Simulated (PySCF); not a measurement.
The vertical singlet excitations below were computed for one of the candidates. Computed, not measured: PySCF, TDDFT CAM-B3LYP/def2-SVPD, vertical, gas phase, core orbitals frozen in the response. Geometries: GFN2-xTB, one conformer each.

```
state  E (eV)  λ (nm)       f
   S1    4.02   308.5  0.0002
   S2    6.06   204.6  0.0006
   S3    6.17   200.9   0.033
   S4    6.22   199.4   0.022
   S5    6.38   194.4  0.0096
   S6    6.58   188.3   0.032
   S7    6.84   181.4   0.018
   S8    6.87   180.6   0.014
```

Task: Which candidate is it? All have the formula C3H6N2Si.
A. `N[Si@H](N=C)C#C`
B. `[SiH3]n1cccn1`
C. `[SiH3]c1cn[nH]c1`
D. `C=C(C#N)[SiH2]N`
E. `C=NC[SiH2]C#N`

Result: A. Its S1, at 4.02 eV, is the lowest among the candidates; the nearest of the others has S1 at 4.91 eV. S1 is HOMO→LUMO (88%). Löwdin shares by element: HOMO nitrogen 59%, carbon 15% or more, hydrogen 6% or more (atoms not listed hold the other 20%); LUMO carbon 37% or more, nitrogen 29% or more, silicon 9%, hydrogen 7% or more (atoms not listed hold the other 18%). At the same level the other candidates give, for their lowest levels:
- `[SiH3]c1cn[nH]c1`: 6.59 eV (f 0.089); 6.79 eV (f 0.006); 6.87 eV (f 0.013); 6.88 eV (f 0.004); 7.30 eV (f 0.001); T1 4.62 eV; HOMO -8.60, LUMO 1.08 eV
- `C=NC[SiH2]C#N`: 4.91 eV (f 0.002); 6.98 eV (f 0.006); 7.08 eV (f 0.312); 7.17 eV (f 0.004); 7.46 eV (f 0.002); T1 4.12 eV; HOMO -9.23, LUMO 0.11 eV
- `[SiH3]n1cccn1`: 6.57 eV (f 0.109); 6.67 eV (f 0.003); 6.84 eV (f 0.014); 6.96 eV (f 0.114); 7.04 eV (f 0.001); T1 4.61 eV; HOMO -8.56, LUMO 1.07 eV
- `C=C(C#N)[SiH2]N`: 5.68 eV (f 0.002); 6.10 eV (f 0.020); 6.30 eV (f 0.257); 6.51 eV (f 0.015); 6.95 eV (f 0.005); T1 3.67 eV; HOMO -9.15, LUMO -0.63 eV

Shape of the structure used: `[CH:1]#[C:2][Si@H:3]([NH2:4])[N:5]=[CH2:6]`: C2–Si3–N5–C6 -15°, H–N4–Si3–C2 -86°, H–N4–Si3–C2 55°.
Triplets come from the Tamm–Dancoff approximation.

Cost: 5 timed runs behind this (TDDFT CAM-B3LYP/def2-SVPD; inputs of 12 atoms) needed 39 to 44 s of wall time each (median 42 s), on one thread of Arm Neoverse N1 or Arm Neoverse V1. The hosts were shared with other jobs, which can slow a run.
